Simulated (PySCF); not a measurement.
Molecule: `BrCC#C`, C3H3Br.

Geometry (Å), atoms numbered from 1 in this order:
```xyz
7

C     1.596   -0.599    0.358
C     0.469   -0.299    0.089
C    -0.867    0.124   -0.224
Br   -1.050    2.088   -0.045
H     2.576   -0.893    0.589
H    -1.595   -0.308    0.463
H    -1.126   -0.107   -1.258
```

Frames of a GFN2-xTB Langevin trajectory at 400 K; GIAO PBE0/pcSseg-1 shieldings in PySCF, gas phase, non-relativistic; equivalent atoms averaged within each frame.

Shifts are taken against calculated references (same method and geometry level): $^{13}$C (σref 186.93) and $^{1}$H (σref 31.72) against TMS; HBr for $^{79}$Br (σref 2622.05). The references are static minima.

How do the shifts (ppm) fluctuate along the trajectory?

Answers


```tsv
time (fs)	C2	C1	C3	Br4	H6/H7	H5
optimised geometry	84.6	85.7	30.8	523	4.11	2.17
250	87.2	87.0	27.3	435	3.74	3.50
425	96.9	92.4	35.0	560	4.89	3.39
625	86.7	92.4	28.5	572	4.84	1.81
800	89.4	91.0	34.1	570	3.72	2.43
1000	89.9	87.9	29.0	490	4.11	2.43
mean of frames	90.0	90.1	30.8	525	4.26	2.71
standard deviation	4.1	2.5	3.5	61	0.58	0.72
```

5 frames give an uncertainty of the mean of about the standard deviation over 2.2 at best, since frames this close in time may not be independent; classical motion lacks zero-point vibration, and the reference would need the same averaging.

Run times: 6 timed runs behind this (PBE0/pcSseg-1 NMR shielding; inputs of 7 atoms) needed 4.7 to 12 s of wall time each (median 4.9 s), on one thread of Intel Xeon Platinum 8581C (where recorded). Some hosts were shared, so the times are rough.
